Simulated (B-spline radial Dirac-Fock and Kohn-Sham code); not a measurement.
**Form factor and incoherent scattering function of Br²⁰⁺**

System: the Br²⁰⁺ ion, [Ne] 3s2 3p3.

Calculated with a radial finite-basis atomic code, using configuration-average Dirac-Fock orbitals. f₀ is the Fourier transform of the spherical electron density, S the Waller-Hartree incoherent function, and s = sin θ/λ. The electron scattering factor follows from the Mott-Bethe formula f_e = 0.023934 Å⁻¹·(Z − f₀)/s².

```tsv
s (Å⁻¹)	f₀	S	f_e (Å)
0	15.000	0.000	–
0.08	14.927	0.091	75.066
0.1	14.887	0.142	48.139
0.12	14.837	0.203	33.512
0.15	14.747	0.314	21.544
0.19	14.598	0.496	13.526
0.23	14.418	0.714	9.312
0.29	14.095	1.096	5.949
0.36	13.648	1.609	3.943
0.45	12.988	2.333	2.602
0.55	12.185	3.163	1.805
0.69	11.022	4.273	1.205
0.85	9.762	5.375	0.836
1.06	8.366	6.532	0.567
1.31	7.130	7.604	0.389
1.62	6.060	8.694	0.264
2.02	5.005	9.887	0.176
2.5	3.896	11.051	0.119
3.1	2.778	12.100	0.080
3.85	1.908	12.918	0.053
4.77	1.407	13.510	0.035
5.92	1.137	13.985	0.023
7.35	0.930	14.382	0.015
```

f₀ starts at the number of electrons, 15, and has fallen to half at s ≈ 1.24 Å⁻¹. The sum of ⟨r²⟩ over the electrons is 1.550 bohr². For an ion f_e diverges as s goes to zero, because of the net charge.
